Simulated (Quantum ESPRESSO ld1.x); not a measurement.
Fr24+, configuration [Kr] 4d10 4f14 5s2 5p1 (the NIST ground configuration). All-electron calculation, non-relativistic Kohn-Sham, LDA (Slater exchange, VWN5 correlation), spin-unpolarised, spherical densities, point nucleus; relativity is left out, which matters for an element this heavy. Program: ld1.x of Quantum ESPRESSO 7.5.

Unscreened Slater integrals over Kohn-Sham orbitals (hartree).

| integral | value |
|---|---|
| F0(5p,5p) | 1.1565 |
| F2(5p,5p) | 0.62622 |
| F0(5p,5s) | 1.1710 |
| G1(5p,5s) | 0.81351 |
| F0(5p,4f) | 1.4193 |
| F2(5p,4f) | 0.45423 |
| G2(5p,4f) | 0.13604 |
| G4(5p,4f) | 0.12841 |
| F0(5p,4d) | 1.4129 |
| F2(5p,4d) | 0.46587 |
| G1(5p,4d) | 0.13089 |
| G3(5p,4d) | 0.13319 |
| F0(5p,4p) | 1.4110 |
| F2(5p,4p) | 0.46843 |
| G0(5p,4p) | 0.099289 |
| G2(5p,4p) | 0.13098 |
| F0(5s,5s) | 1.1864 |
| F0(5s,4f) | 1.4469 |
| G3(5s,4f) | 0.13940 |
| F0(5s,4d) | 1.4402 |
| G2(5s,4d) | 0.14123 |
| F0(5s,4p) | 1.4383 |
| G1(5s,4p) | 0.13268 |
| F0(4f,4f) | 2.4047 |
| F2(4f,4f) | 1.2445 |
| F4(4f,4f) | 0.80450 |
| F6(4f,4f) | 0.58608 |
| F0(4f,4d) | 2.3399 |
| F2(4f,4d) | 1.1661 |
| F4(4f,4d) | 0.75562 |
| G1(4f,4d) | 1.2674 |
| G3(4f,4d) | 0.84605 |
| G5(4f,4d) | 0.61303 |
| F0(4f,4p) | 2.3275 |
| F2(4f,4p) | 1.1681 |
| G2(4f,4p) | 0.94890 |
| G4(4f,4p) | 0.68516 |
| F0(4d,4d) | 2.3113 |
| F2(4d,4d) | 1.1840 |
| F4(4d,4d) | 0.80012 |
| F0(4d,4p) | 2.2993 |
| F2(4d,4p) | 1.1864 |
| G1(4d,4p) | 1.4703 |
| G3(4d,4p) | 0.93869 |
| F0(4p,4p) | 2.2929 |
| F2(4p,4p) | 1.2050 |

Derived for the open shells (J is the average intra-shell exchange parameter used in DFT+U). 5p: J = F2/5 = 0.1252 hartree.

The calculation behind this took 1.4 s of wall time on one thread (processor not recorded).
